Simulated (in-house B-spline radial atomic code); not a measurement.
Atomic self-consistent-field run: Sg5+. Method: Dirac-Kohn-Sham wB97X, spherical fractional occupations, Fermi nucleus of rms radius 5.96664 fm. Calculated with an all-electron radial atomic-structure program (B-spline basis).

Command:
```bash
python run_scf.py task.json out
```
Settings (nuclear radius in fm, mass in u):
```
Z                106
configuration    [Rn] 5f14 6d1
hamiltonian      dirac
method           wb97x
spin_polarised   False
nucleus          fermi
rms_radius       5.96664
atomic_mass      269.12849
speed_of_light   137.035999084
```

Output (hartree, bohr):
```
 radial grid: 70 intervals, B-splines of order 8, outer radius 33.6842 bohr

 iter        energy (Eh)    residual
    1      -40726.772043    2.95e+00
    2      -40735.611359    4.72e-01
    3      -40739.818887    1.34e-01
    4      -40739.963298    4.94e-02
    5      -40739.980651    1.69e-02
    6      -40739.982699    1.27e-03
    7      -40739.982709    3.87e-04
    8      -40739.982709    2.45e-04
    9      -40739.982709    1.03e-04
   10      -40739.982709    8.83e-06
   11      -40739.982709    6.63e-07

 total energy                    -40739.98271
 kinetic                           54943.2232
 electron-nucleus                -109659.3578
 Hartree                           14602.5668
 exact exchange                     -109.5867
 exchange-correlation               -516.8283

 first-order corrections (not in the total)
   Gaunt                            71.5184
   retardation                      -7.3607
   frequency dependence             -1.9692
   self-energy                      65.2136
   Uehling                         -20.8482
   Wichmann-Kroll                    1.2703
   recoil                            0.0427

 orbital      occ     eigenvalue          <r>       <r^2>       <1/r>     <1/r^2>       r_max    small
 1s1/2      2.000     -6075.8803    0.0108795 0.000170467     162.589     82578.2    0.006086  1.79e-01
 2s1/2      2.000     -1205.2809    0.0446997  0.00244583     42.7117     15255.8     0.03844  4.35e-02
 2p1/2      2.000     -1170.5012    0.0352382  0.00161393     42.9672     5296.74     0.02597  4.40e-02
 2p3/2      4.000      -877.5600    0.0475733  0.00276415     26.9116     1001.51     0.03693  3.45e-02
 3s1/2      2.000      -319.7527     0.117575   0.0160061     15.1844     3703.88      0.1098  1.52e-02
 3p1/2      2.000      -303.2068     0.109275   0.0141031     15.1557     1356.64      0.1004  1.53e-02
 3p3/2      4.000      -233.1952     0.131256   0.0200801     10.8832      261.01      0.1218  1.25e-02
 3d3/2      4.000      -207.3840     0.112238   0.0147979     10.7832     147.803     0.09255  1.24e-02
 3d5/2      6.000      -194.6316     0.118398   0.0163389     10.0728     124.867     0.09794  1.17e-02
 4s1/2      2.000       -90.0339     0.252782   0.0723579     6.49275     1062.85      0.2432  5.82e-03
 4p1/2      2.000       -82.1286     0.248848   0.0707322     6.39941     387.693      0.2378  5.74e-03
 4p3/2      4.000       -62.5979     0.289619   0.0953423     4.94693     76.3481      0.2773  4.67e-03
 4d3/2      4.000       -50.2401     0.281912   0.0915539     4.77664     41.9942      0.2635  4.44e-03
 4d5/2      6.000       -46.9078     0.293193   0.0987942     4.52445     35.6019      0.2741  4.21e-03
 5s1/2      2.000       -23.5554      0.50725    0.287997     2.97118     306.146      0.4891  2.11e-03
 5p1/2      2.000       -20.1425     0.518822    0.302657      2.8631     107.959      0.4961  2.00e-03
 5p3/2      4.000       -14.8283     0.602142    0.407146     2.30148     21.4197      0.5726  1.58e-03
 4f5/2      6.000       -30.6416     0.273623   0.0866551     4.29925     22.2029      0.2262  3.86e-03
 4f7/2      8.000       -29.6869     0.278933   0.0898969     4.20496     21.1247      0.2307  3.76e-03
 5d3/2      4.000        -9.8408      0.64768    0.476094     2.08733     10.7357      0.5987  1.34e-03
 5d5/2      6.000        -9.0654     0.674631    0.516394     1.98354     9.06013      0.6217  1.25e-03
 6s1/2      2.000        -5.5309       1.0797     1.29986     1.27206     67.5199       1.001  5.59e-04
 6p1/2      2.000        -4.3840      1.16653     1.52261     1.16285     21.4011       1.064  4.78e-04
 6p3/2      4.000        -3.3953      1.39063     2.15829    0.933119      4.0277       1.261  3.36e-04
 5f5/2      6.000        -3.3578     0.842729    0.836081     1.55154     4.08537      0.6973  8.09e-04
 5f7/2      8.000        -3.2191     0.864508    0.880716     1.50964     3.83347      0.7117  7.73e-04
 6d3/2      0.400        -1.8181      1.77418     3.54458     0.71509     1.46036       1.558  2.00e-04
 6d5/2      0.600        -1.7382        1.852     3.85785      0.6811       1.234       1.633  1.83e-04
```

Run time, properties included: 10 s on 1 thread of AMD EPYC 7R13 Processor (shared host).

For the Dirac Hamiltonian the kinetic term is c α·p + (β - 1)c².

Caution: exact exchange at fractional occupations of open shells leaves self-interaction of up to several eV.
